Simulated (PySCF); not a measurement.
Al(Et)(OH)(OMe) (C3H9AlO2), SMILES [Al]([O]C)([CH2]C)[OH].

The structure is a stationary point at B3LYP-D3(BJ)/def2-SVP. Other conformers were not sampled.

Two levels are set side by side: TDA-PBE/def2-SVPD (PySCF) and TDA-LC-ωPBE/def2-SVPD (PySCF). Vertical, same geometry. The lowest singlet is HOMO→LUMO 100 % with PBE and HOMO−1→LUMO 74 % with the other functional; states are paired by order. Differences are taken from unrounded values.

```json
[
 {"quantity": "lowest singlet excitation (eV)", "TDA-LC-ωPBE": "7.26", "TDA-PBE": "5.37", "TDA-PBE minus TDA-LC-ωPBE": "-1.89"},
 {"quantity": "lowest triplet excitation (TDA) (eV)", "TDA-LC-ωPBE": "6.79", "TDA-PBE": "5.24", "TDA-PBE minus TDA-LC-ωPBE": "-1.54"},
 {"quantity": "first bright state (f over 0.05) (eV)", "TDA-LC-ωPBE": "7.43", "TDA-PBE": "5.73", "TDA-PBE minus TDA-LC-ωPBE": "-1.70"},
 {"quantity": "its oscillator strength", "TDA-LC-ωPBE": "0.09", "TDA-PBE": "0.06", "TDA-PBE minus TDA-LC-ωPBE": "-0.02"}
]
```

Functionals without exact exchange tend to place singlet excitations lower, as here. Differences between two approximate levels are no errors against the true value.

Rough cost on one machine, each run with all the roots and properties that it gave: TDA-LC-ωPBE against TDA-PBE about 3 times.
